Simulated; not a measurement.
Harmonic frequencies (cm⁻¹) at PBE0-D4/def2-TZVP from the program: 156, 238, 269, 272, 700, 707, 726, 738, 772, 929, 2272, 3885.

Each molecule was computed in one conformer, which needn't be the lowest.

Question: Which molecule is it?
A. `[OH][GeH]([F])[F]`
B. `[SH][GeH3]`
C. `[OH][GeH]([Cl])[Cl]`
D. `[OH][Ge]([F])([Cl])[Cl]`

Answer: A.

Wall times of runs on species here: PBE0-D4/def2-TZVP vibrational analysis (4 runs), 33 to 77 s each. They ran on 2 to 4 threads of AMD EPYC 7R13 or AMD EPYC 9R45 (where recorded). Some shared hosts; development build.
